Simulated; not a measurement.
Harmonic frequencies (cm⁻¹) at PBE0-D4/def2-TZVP from the program: 55, 141, 198, 310, 342, 483, 488, 514, 559, 734, 799, 893, 965, 1055, 1853, 2210, 2212, 3673.

Each molecule was computed in one conformer, which needn't be the lowest.

(1) Which molecule is it?
A. `O[SiH2][InH][F]`
B. `O=[C]([SeH])[InH][OH]`
C. `S[Si]1(Cl)C=N1`
D. `B[O][GeH3]`

Results:

(1) A.

Wall times of runs on species here: PBE0-D4/def2-TZVP vibrational analysis (4 runs), 64 s to 6.2 min each. They ran on 2 to 4 threads of various AMD EPYC, Arm Neoverse and Intel Xeon processors. Shared hosts; development build.
